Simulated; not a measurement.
Reactions of CH7ClOSi2, SMILES `C[SiH2][SiH](O)Cl`.

Gas-phase electronic energies from the program, PBE0-D4/def2-TZVP geometries. CCSD(T)/CBS is the MP2 limit (def2-TZVPP, def2-QZVPP) plus CCSD(T) − MP2 in def2-TZVPP, frozen cores. This one scheme is used for every species. For Ge outer-core shells are correlated without core-valence functions, which leaves a few kJ/mol of doubt a bond. Scalar relativity is left out up to krypton. One conformer a species, not always the lowest.

```
                                                                        reaction  HF/CBS(def2) (kJ/mol)
                                    `C[SiH2][SiH](O)Cl` → `C[SiH2]Cl` + `O[SiH]`                    168
                            `C[SiH2][SiH](O)Cl` + H₂O → `C[SiH2][SiH](O)O` + HCl                      3
`C[SiH2][SiH](O)Cl` + `[GeH3][CH]1N=CO1` → `C[SiH2]C1N=CO1` + `O[SiH](Cl)[GeH3]`                    -28
                              `C[SiH2][SiH](O)Cl` + H₂ → `C[SiH2][SiH2]Cl` + H₂O                     72
                                        `C[SiH2][SiH](O)Cl` → `O[SiH2][SiH2]CCl`                    195
                                       `C[SiH2][SiH](O)Cl` → `CO[SiH]([SiH3])Cl`                     78
         `C[SiH2][SiH](O)Cl` + `N[SiH](O)O` → `O[SiH](O)N[SiH](O)Cl` + `C[SiH3]`                   -104
                                        `C[SiH2][SiH](O)Cl` → `C[SiH2]O[SiH2]Cl`                   -148
                                  `C[SiH2][SiH](O)Cl` → `C[SiH](O)Cl` + `[SiH2]`                    192
                                      `C[SiH2][SiH](O)Cl` → `C[Si](O)([SiH3])Cl`                     -9
```

Give the CCSD(T)/CBS values in the same order. (Best estimate.)

The program gave: 188, 12, -26, 77, 192, 94, -93, -118, 219, -11 kJ/mol.

Largest T1 diagnostic: 0.016, for `O[SiH]`.

Wall times of runs on species here (2 to 13 atoms): CCSD(T)/def2-QZVPP single point (7 runs), 0.15 to 33 s each on 2 to 4 threads, plus one NVIDIA H100 GPU for 2 of the runs; PBE0-D4/def2-TZVP vibrational analysis (16 runs), 0.15 s to 9.8 min each on 2 to 4 threads. They ran on various AMD EPYC and Arm Neoverse processors (where recorded). Some hosts and some GPUs were shared with other jobs. The program was a development build.
